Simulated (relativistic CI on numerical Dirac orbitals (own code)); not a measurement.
## Slater and spin-orbit integrals, No32+

Method of calculation: Dirac-Coulomb-Breit CI, KLI orbitals optimised for each configuration, QED by a radiative potential, unscaled Slater integrals (own radial code, finite nucleus).

Slater integrals F^k, G^k are unscaled and averaged over j, outside the closed core [Kr] 4d10 4f14; ζ comes from projecting the Hamiltonian with its Breit term on Σ l·s of the shell.

- 5s2.5p6.5d2: F^2(5d,5d) = 168480, F^4(5d,5d) = 116830, ζ(5d) = 72597 cm⁻¹; <r>(5d) = 0.6164, <r^2>(5d) = 0.4271 (bohr units).
- 5s2.5p6.5d.5f: ζ(5d) = 72780, F^2(5d,5f) = 160190, F^4(5d,5f) = 109880, G^1(5d,5f) = 197910, G^3(5d,5f) = 127750, G^5(5d,5f) = 93770, ζ(5f) = 12553 cm⁻¹; <r>(5d) = 0.6164, <r^2>(5d) = 0.4272, <r>(5f) = 0.6568, <r^2>(5f) = 0.489 (bohr units).
- 5s2.5p5.5d3: ζ(5p) = 709500, F^2(5d,5d) = 168560, F^4(5d,5d) = 116880, F^2(5p,5d) = 173760, G^1(5p,5d) = 214780, G^3(5p,5d) = 137530, ζ(5d) = 72849 cm⁻¹; <r>(5p) = 0.5669, <r^2>(5p) = 0.3602, <r>(5d) = 0.616, <r^2>(5d) = 0.4267 (bohr units).

Task: Give the Racah parameters of the d shell in 5s2.5p6.5d2.

Result: B = F²/49 − 5F⁴/441 = 2114 cm⁻¹ and C = 35F⁴/441 = 9272 cm⁻¹.

Averages of the first 10 configurations, taken without configuration mixing, which lowers the lowest level and can move excited configurations by several eV; other configurations of the list can lie among them:

```tsv
Configuration	Parity	States	Average energy above the lowest level (eV)
5s2.5p6.5d2	even	45	30.9
5s2.5p6.5d.5f	odd	140	213.8
5s2.5p5.5d3	odd	720	225.4
5s2.5p6.5d.5g	even	180	376.8
5s2.5p6.5d.6s	even	20	245.9
5s.5p6.5d3	even	240	409.9
5s2.5p5.5d2.5f	even	3780	406.6
5s2.5p6.5f.6s	odd	28	430.0
5s2.5p6.5d.6p	odd	60	325.8
5s2.5p5.5d2.5g	odd	4860	569.9
```

Run time: the run behind this took 2.9 s (wall time) on one thread of Arm Neoverse N1. The host was shared with other jobs.
